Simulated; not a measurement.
A made-up structure of CH$_{2}$Cl$_{2}$Si, closed shell:

```
6
angstrom
Si -0.3377 0.6539 -0.1385
C 0.2913 -0.5641 0.1195
Cl 0.0194 -1.2269 1.6996
Cl 1.2382 -1.2083 -1.1837
H -0.0690 1.1809 -1.5181
H -1.1423 1.1645 1.0212
```

It is relaxed with PBE-D4/def2-SVP and then PBE0-D4/def2-TZVP. Atoms count as bonded within 1.22 times the sum of their covalent radii (H–H: 0.88 Å). The end point is not checked to be a true minimum.

Q: Does its bonding change? (Judge from chemistry; the calculation decides.)

A: Computed: No: no bond forms or breaks.

Where it ends: The first stage lowers the energy by 3.96 eV in 6 steps. It ends as CH₂Cl₂Si ([SiH2][C]([Cl])[Cl]):
```
6
angstrom
Si -0.4169 0.8072 -0.1710
C 0.3596 -0.6964 0.1475
Cl 0.2120 -1.5118 1.6533
Cl 1.3405 -1.4946 -1.0165
H -0.2507 1.4554 -1.4823
H -1.2445 1.4402 0.8689
```

Labels in which every atom is bracketed show which atoms are joined, not bond orders.

For scale, one of the runs: PBE0-D4/def2-TZVP relaxation, 154 basis functions, launched by `dft run in.yaml --threads 2 --pin off --events-out ev --progress --plain --max-ram 4352MiB`. The run took about 16 s on 2 CPU threads of an Arm Neoverse V2 (shared host).
